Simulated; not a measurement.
Gas-phase electronic energies from the program, PBE0-D4/def2-TZVP geometries. CCSD(T)/CBS is the MP2 limit (def2-TZVPP, def2-QZVPP) plus CCSD(T) − MP2 in def2-TZVPP, frozen cores. This one scheme is used for every species. Functionals use def2-TZVPP. B3LYP here is the variant with VWN-RPA as its local correlation; programs differ in this. For Ge outer-core shells are correlated without core-valence functions, which leaves a few kJ/mol of doubt a bond. Scalar relativity is left out up to krypton. Each species was taken in one conformer, which may not be the lowest.

Reaction (hydrogenolysis of a Ge–C bond): `[CH3][GeH2][CH2]Cl` + H₂ → `[CH3][GeH3]` + `CCl`

```
             level  ΔE (kcal/mol)  difference from CCSD(T)/CBS
         r2SCAN-D4           -8.8                         -0.7
           PBE0-D4           -9.4                         -1.3
          B3LYP-D4           -9.4                         -1.3
               PBE          -10.2                         -2.1
            r2SCAN           -9.3                         -1.2
             B3LYP          -12.3                         -4.2
    MP2/def2-TZVPP           -6.7                          1.4
CCSD(T)/def2-TZVPP           -8.5                         -0.4
      HF/CBS(def2)          -15.9                         -7.8
    CCSD/CBS(def2)           -9.4                         -1.3
       CCSD(T)/CBS           -8.1                            0
```

Largest T1 diagnostic among the species: 0.010.

The D4 term adds +2.9 kcal/mol with B3LYP and +1.6 kcal/mol with PBE0; it sums over pairs of atoms, weighted by their polarisabilities, and B3LYP, whose exchange is more repulsive, gets the larger term. From PBE to PBE0 (25 % exact exchange), in def2-TZVPP and without D4, ΔE moves by −0.8 kcal/mol.

CCSD(T)/CBS has its own doubt, a few kJ/mol and more with outer-core shells, so smaller differences from it don't rank the levels.

Wall times of runs on species here (2 to 11 atoms): PBE0-D4/def2-TZVPP single point (4 runs), 0.05 to 5.5 s each on 2 to 4 threads; r2SCAN-D4/def2-TZVPP single point (4 runs), 0.2 to 6 s each on 2 to 4 threads; PBE0-D4/def2-TZVP vibrational analysis (3 runs), 0.15 to 84 s each on 2 threads; MP2/def2-QZVPP single point (2 runs), 18 to 38 s each on 2 to 4 threads. The processor was Arm Neoverse V1 (where recorded). Some hosts were shared, so the times are rough. The program was a development build.
